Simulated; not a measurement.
One start relaxed at several levels (unnamed code in def2-TZVP with def2 ECPs; correlated levels with the program's default frozen cores; PBE unrestricted, r2SCAN unrestricted, B3LYP (VWN5) unrestricted, PBE0 unrestricted, CCSD(T) unrestricted): [TeCl]+, multiplicity 1.

```xyz
2

Te    -0.6513    -0.6835    -0.6100
Cl     0.6513     0.6835     0.6100
```
Charge +1, spin multiplicity 1.

CCSD(T) started from a stationary point reached with PBE0/def2-TZVP with def2 ECPs. Bonds are judged by distance (1.2 times the sum of covalent radii, 1.32 for bridging hydrogen, 1.5 where pieces are held stiffly; atoms across a flat four-ring of two O, N, S or halogen bridges, and doubly bridged s-block atoms, are not joined).

The multiplicity alone is fixed; the levels may sit in different spatial states.

```
level         first stationary point  lowering from it (kcal/mol)  final structure  point group  Cl–Te bonds (Å)  lowest mode (cm⁻¹)  rough cost (core-s, shared machine)
------------  ----------------------  ---------------------------  ---------------  -----------  ---------------  ------------------  -----------------------------------
PBE                          minimum                          0.0       same bonds          C∞v            2.247                 436                                   60
r2SCAN                       minimum                          0.0       same bonds          C∞v            2.231                 451                                  100
B3LYP (VWN5)                 minimum                          0.0       same bonds          C∞v            2.245                 441                                   70
PBE0                         minimum                          0.0       same bonds          C∞v            2.220                 463                                   40
CCSD(T)                      minimum                          0.0       same bonds          C∞v                …                   …      2000 (from a pre-relaxed start)
```

Q: Estimate the withheld CCSD(T) entries.

A: 
- CCSD(T), Cl–Te bonds (Å): 2.235
- CCSD(T), lowest mode (cm⁻¹): 446

Spin–orbit coupling is left out, which matters for heavy atoms.
PBE: At this level the state lies 6.33 kcal/mol above the end found at multiplicity 3.
PBE: With <S²> = 1.00, this M_S = 0 solution mixes singlet and triplet and is not a pure singlet.
r2SCAN: At this level the state lies 6.91 kcal/mol above the end found at multiplicity 3.
r2SCAN, B3LYP (VWN5), PBE0: With <S²> = 1.01, this M_S = 0 solution mixes singlet and triplet and is not a pure singlet.
B3LYP (VWN5): At this level the state lies 5.76 kcal/mol above the end found at multiplicity 3.
PBE0: At this level the state lies 7.09 kcal/mol above the end found at multiplicity 3.
CCSD(T): At this level the state lies 7.41 kcal/mol above the end found at multiplicity 3.
CCSD(T): With <S²> = 1.03 for the reference, this M_S = 0 solution mixes singlet and triplet and is not a pure singlet.
CCSD(T): Frozen orbitals beyond the core potentials: 9.
